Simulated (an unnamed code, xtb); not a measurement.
One start, two levels: [HfBr3]+ (intended: SMILES [Br][Hf+]([Br])[Br]), all coordinates scaled by 0.88.

```xyz
4

Hf    -0.0528     0.1627     0.6327
Br     1.2163    -1.5636     0.2813
Br    -1.9510    -0.3268    -0.3006
Br     0.7874     1.7278    -0.6135
```
Charge +1, spin multiplicity 1.

With GFN2-xTB (xtb) the first stationary point (minimum) lies 62.9 kcal/mol below the start; the intended bonds are there; point group C3v.

What does B3LYP (VWN5)-D3(BJ)/def2-TZVP with def2 ECPs, restricted in the unnamed code give from the same start?

The same connectivity: the first stationary point (minimum) lies 56.1 kcal/mol below the start; the intended bonds are there; point group C3v.
Distances (Å): Hf1–Br2 2.423, Hf1–Br3 2.423, Hf1–Br4 2.423; angles (°): Br2–Hf1–Br3 109.8, Br2–Hf1–Br4 109.8, Br3–Hf1–Br4 109.8. Spin–orbit coupling is left out, which matters for heavy atoms. Bonds are judged by distance (1.2 times the sum of covalent radii, 1.32 for bridging hydrogen, 1.5 where pieces are held stiffly; atoms across a flat four-ring of two O, N, S or halogen bridges, and doubly bridged s-block atoms, are not joined).
